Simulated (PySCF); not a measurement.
**Computed properties of Ga2(mu-OMe)2(Cl)4 (C₂H₆Cl₄Ga₂O₂), SMILES [Ga]([Cl])([O]C)[Cl].[Cl][Ga]([O]C)[Cl] (of the two monomers; the molecule is their bridged dimer), neutral, multiplicity 1**

Ga2(mu-OMe)2(Cl)4 (C₂H₆Cl₄Ga₂O₂), SMILES C[O][Ga]([Cl])[Cl].C[O][Ga]([Cl])[Cl] (of the two monomers; the molecule is their bridged dimer), neutral, multiplicity 1. Coordinates come from a r2SCAN-D4/def2-SVP optimisation. The isomer is the one that the SMILES or the coordinates give; other isomers of the formula were not compared. One conformer was computed; it need not be the lowest. All values are computed for the isolated molecule unless a solvent is named; none is compared with measurement here.

**Structure.** The optimised structure has C2h symmetry. All 42 harmonic modes at r2SCAN-D4/def2-SVP (PySCF) are real, so it is a minimum.

**Vibrations.** The strongest infrared lines (harmonic, unscaled, degenerate partners summed) lie at 1063 cm⁻¹ (454 km/mol, O 51 %, C 46 %), 576 cm⁻¹ (295 km/mol, O 77 %, Ga 15 %), 464 cm⁻¹ (153 km/mol, Cl 51 %, Ga 46 %). The softest mode is at 31 cm⁻¹ and the zero-point energy is 57.4 kcal/mol.

**Electronic structure.** PBE0/def2-SVP (PySCF) places the frontier levels at -8.96 and -1.12 eV, a gap of 7.84 eV, and gives a dipole moment of 0.00 D and a mean polarisability of 104.8 bohr³. PBE/def2-SVP (PySCF) at the same geometry gives -7.44 and -2.09 eV, so its gap is 2.49 eV narrower. An orbital gap is neither the optical nor the fundamental gap.

**Excitations.** TDA-ωB97X/def2-SVP (PySCF) has S1 at 7.34 eV (169 nm, f = 0.022, weak); the most intense of the 6 singlets computed lies at 7.68 eV (f = 0.15). T1 (TDA) is at 6.85 eV, 0.49 eV under S1. TDA-PBE/def2-SVP (PySCF) puts S1 at 5.44 eV. No vertical singlet excitation falls in the visible range (under 3.1 eV).

**NMR.** GIAO shifts at PBE0/pcSseg-1 (PySCF) (non-relativistic, atoms alike by connectivity averaged): ¹³C at 58.1 ppm against TMS; ¹H at 4.2 ppm against TMS. Without spin–orbit terms, shifts of atoms bonded to Cl or Br come out too high.
